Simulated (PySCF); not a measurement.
Isomers C6H11N:

A. `InChI=1S/C6H11N/c1-4-6(3)7-5-2/h4H,1,5H2,2-3H3/b7-6-`
B. `CN=C1CC(C)C1`
C. SMILES C[C@]1(NC)[C@@H]2C[C@H]12

Spectrum 1. 13C{1H} NMR (computed): δ 169.4 (C), 46.6 (CH2), 42.3 (CH3), 40.4 (CH2), 24.7 (CH3), 22.6 (CH).

Spectrum 2. 13C{1H} NMR (computed): δ 63.6 (C), 36.7 (CH3), 26.4 (CH2), 13.9 (CH3), 13.3 (CH).

Spectrum 3. 13C{1H} NMR (computed): δ 166.6 (C), 133.5 (CH), 129.0 (CH2), 46.7 (CH2), 26.7 (CH3), 21.1 (CH3).

Rapidly exchanging positions averaged, in vacuum, one computed conformer, relativity neglected. Shieldings: GIAO PBE0/pcSseg-1; structure optimised with GFN2-xTB; PySCF.

Chemical shifts δ = σref − σ; 13C against TMS, all at this level. Shifts are as computed. Against solution values, carbons near 30 ppm lie about +3 ppm off and those near 130 ppm about +5 ppm. Of 1211 compounds with measured shifts, 218 miss one by over three times the rms of a fit or turn the order of signals round; such compounds aren't used in these exercises.

Question: Match each spectrum to its structure.

Answer: 1–B, 2–C, 3–A.

- Spectrum 1 (B): 6 13C signals; δC 46.6 is an sp3 CH2 in a ring; δC 42.3 is a methyl carbon bonded to N.
- Spectrum 2 (C): 5 13C signals; δC 63.6 is a three-membered-ring carbon; δC 36.7 is a methyl carbon bonded to N.
- Spectrum 3 (A): 6 13C signals; δC 133.5 is an alkene CH; δC 129.0 is a terminal =CH2 carbon.

Cost: 3 timed runs behind this (PBE0/pcSseg-1 NMR shielding; inputs of 18 atoms) needed 22 to 38 s of wall time each, on one thread of Arm Neoverse N1 or Arm Neoverse V1. The hosts were shared with other jobs, which can slow a run.
